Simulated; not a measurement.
All-electron atom: Ac75+ in [Ne] 3s2 3p2.

Method: Dirac Kohn-Sham, PBE, spin-unpolarised, spherical densities, finite nucleus; open shells fill j = l - 1/2 first; Fermi nuclear charge, rms radius 5.6697 fm; computed with a radial shooting solver on a logarithmic mesh with Libxc functionals.

Energy parts (hartree):
| part | energy |
|---|---|
| total | -18419.7290 |
| kinetic | 23379.9701 |
| electron-nucleus | -43035.2409 |
| Hartree | 1438.9474 |
| exchange-correlation | -203.4055 |

Orbitals (lengths in bohr, moments of r in powers of bohr; r(max) is where P^2 peaks):
orbital  occ.  eigenvalue (hartree)    r(max)  <1/r>       <r^4>      <r^2>
1s1/2       2             -4180.169  0.008616  115.6   2.331e-07  0.0002871
2s1/2       2             -969.3276   0.05077  29.37  0.00003050   0.004159
2p1/2       2             -946.6071   0.03648  29.28  0.00001746   0.002875
2p3/2       4             -824.3226   0.04488  22.20  0.00003072   0.003982
3s1/2       2             -391.8104    0.1374  11.62   0.0008376    0.02378
3p1/2       2             -383.5143    0.1266  11.53   0.0006841    0.02101
3p3/2       0             -350.2903    0.1413  9.580   0.0009866    0.02549

The highest occupied level is 3p1/2 at -10436.0 eV. Summed over all electrons, <r^2> = 0.1202 bohr^2, which gives a Langevin (diamagnetic) susceptibility term of -0.0952 x 10^-6 cm^3/mol. The electron density at the nucleus is 4.836e+06 e/bohr^3.

Run time: the calculation behind this took 0.06 s of wall time on one thread (processor not recorded).
